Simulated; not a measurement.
Problem. Coulomb parameter of the 5f shell of the berkelium ion Bk3+ in the model configuration [Rn] 5f7 7p1, as a second difference U = [E(n + 0.5) + E(n - 0.5) - 2 E(n)] / (0.5)^2 with all orbitals relaxed. "Bare": the charge of the atom changes with n. "Screened": the 7p shell takes up the change at fixed total charge, which measures U(5f,5f) + U(7p,7p) - 2 U(5f,7p). All-electron calculation, Dirac Kohn-Sham, LDA (Slater exchange, Perdew-Wang correlation), spin-unpolarised, spherical densities, point nucleus; open shells are shared between the two j in proportion to 2j + 1. Program: a radial shooting solver on a logarithmic mesh with Libxc functionals. Estimate both.

Solution. U(bare) = 15.517 eV, U(screened by 7p) = 5.757 eV.

Timing: 5 timed runs behind this needed 0.18 to 0.19 s of wall time each (median 0.18 s), on one thread (processor not recorded).
